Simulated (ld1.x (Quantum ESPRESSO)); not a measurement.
**Building the PAW potential for gadolinium (Gd) (PBE, scalar-relativistic).**

```json
{
  "Element": "gadolinium",
  "Generator": "ld1.x (Quantum ESPRESSO) 7.5",
  "Type": "PAW",
  "Functional": "PBE",
  "Relativity": "scalar-relativistic",
  "Frozen core": "[Xe]",
  "Valence charge": "10",
  "Reference configuration": "4f7 5d1 6s2 6p0",
  "Partial waves": "6s (bound): rcut 3.30, rcutus 4.10 bohr; 6s channel at 0.75 Ry: rcut 3.30, rcutus 4.10 bohr; 6p (bound, empty): rcut 3.40, rcutus 3.85 bohr; 6p channel at 0.25 Ry: rcut 3.40, rcutus 3.85 bohr; 5d (bound): rcut 1.75, rcutus 2.15 bohr; 5d channel at 0.3 Ry: rcut 1.75, rcutus 2.15 bohr; 4f (bound): rcut 0.45, rcutus 0.65 bohr; 4f channel at -0.05 Ry: rcut 0.45, rcutus 0.65 bohr",
  "Local potential": "all-electron potential smoothed inside 1.80 bohr (lloc = -2)",
  "Core correction": "Bessel-smoothed model core inside 0.40 bohr",
  "Augmentation charge": "BESSEL, radius 0.35 bohr"
}
```

**Question.** Is a potential produced?

**Answer.** No. ld1.x (Quantum ESPRESSO) 7.5 stopped with "new_paw_hamiltonian: negative rho": the spherical valence density built from the smooth waves and the augmentation charge turned negative at some radius.

Cost: the calculation behind this lasted 0.3 s of wall time on one thread (processor not recorded).
